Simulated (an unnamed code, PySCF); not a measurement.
CH6AlFSi (SMILES [CH3][Al]([F])[SiH3]), singlet, geometry from GFN2-xTB (such geometries of metal compounds can be far from the true shape). Base run: CASSCF(4,3)/STO-3G run with PySCF.

PySCF was given this input:
```python
from pyscf import gto, scf, mcscf
import numpy

mol = gto.Mole()
mol.atom = '''
    Al    0.267324   -0.302793    0.271704
    F     1.749609   -0.759424   -0.329491
    C    -0.103164   -1.134985    2.046659
    H    -0.049462   -2.228914    1.975826
    H    -1.070267   -0.890380    2.493692
    H     0.667387   -0.850719    2.774602
    Si   -1.010155    1.202065   -1.122046
    H    -2.358383    1.473539   -0.581191
    H    -1.246332    0.710013   -2.496744
    H    -0.403479    2.538591   -1.304221
'''
mol.basis = 'sto-3g'
mol.charge = 0
mol.spin = 0
mol.verbose = 4
mol.build()

mf = scf.RHF(mol)
mf.kernel()
mc = mcscf.CASSCF(mf, 3, 4)
mc.fix_spin_(ss=0.0)
mc.kernel()
occ = numpy.linalg.eigvalsh(mc.fcisolver.make_rdm1(mc.ci, mc.ncas, mc.nelecas))[::-1]
ss = mc.fcisolver.spin_square(mc.ci, mc.ncas, mc.nelecas)[0]
print('natural occupations', occ.round(4), ' <S^2>', round(ss, 4))
```

Programs used: unnamed code, PySCF; a row that names a program was run with it.

Variants of this job, named by their change:

```json
[
 {"change": "base", "ΔE vs base (mEh)": "0.000", "natural occupations": "2.00 1.98 0.02", "<S^2> of the state": "0.00"},
 {"change": "solver = newton", "ΔE vs base (mEh)": "0.000", "natural occupations": "2.00 1.98 0.02", "<S^2> of the state": "0.00"},
 {"change": "code = unnamed", "ΔE vs base (mEh)": "-5.442", "natural occupations": "-", "<S^2> of the state": "-"},
 {"change": "active space = 10 electrons, 8 orbitals", "ΔE vs base (mEh)": "-35.291", "natural occupations": "2.00 2.00 1.98 1.98 1.97 0.03 0.02 0.02", "<S^2> of the state": "0.00"},
 {"change": "active space = 8 electrons, 6 orbitals", "ΔE vs base (mEh)": "[?]", "natural occupations": "[?]", "<S^2> of the state": "0.00"},
 {"change": "active space = 2 electrons, 3 orbitals", "ΔE vs base (mEh)": "-0.610", "natural occupations": "1.98 0.02 0.00", "<S^2> of the state": "0.00"},
 {"change": "conv_tol = 1e-5", "ΔE vs base (mEh)": "0.004", "natural occupations": "2.00 1.98 0.02", "<S^2> of the state": "0.00"},
 {"change": "orbitals = fixed (CASCI); correction = SC-NEVPT2", "ΔE vs base (mEh)": "-134.4", "natural occupations": "2.00 2.00 0.00", "<S^2> of the state": "0.00"},
 {"change": "orbitals = fixed (CASCI)", "ΔE vs base (mEh)": "[?]", "natural occupations": "2.00 2.00 0.00", "<S^2> of the state": "0.00"},
 {"change": "state_average = 2 states", "ΔE vs base (mEh)": "[?]", "natural occupations": "-", "<S^2> of the state": "-"},
 {"change": "correction = SC-NEVPT2", "ΔE vs base (mEh)": "-136.8", "natural occupations": "2.00 1.98 0.02", "<S^2> of the state": "0.00"}
]
```

Question: Some entries are withheld; supply them.

Answer: 
- active space = 8 electrons, 6 orbitals, ΔE vs base (mEh): -19.208
- active space = 8 electrons, 6 orbitals, natural occupations: 2.00 2.00 1.98 1.97 0.03 0.02
- orbitals = fixed (CASCI), ΔE vs base (mEh): 10.583
- state_average = 2 states, ΔE vs base (mEh): 28.043

Active orbitals are taken around the Fermi level unless the row says otherwise; CASSCF can end in different local minima, and two programs can end on different orbitals. State-averaged rows give the lowest state.
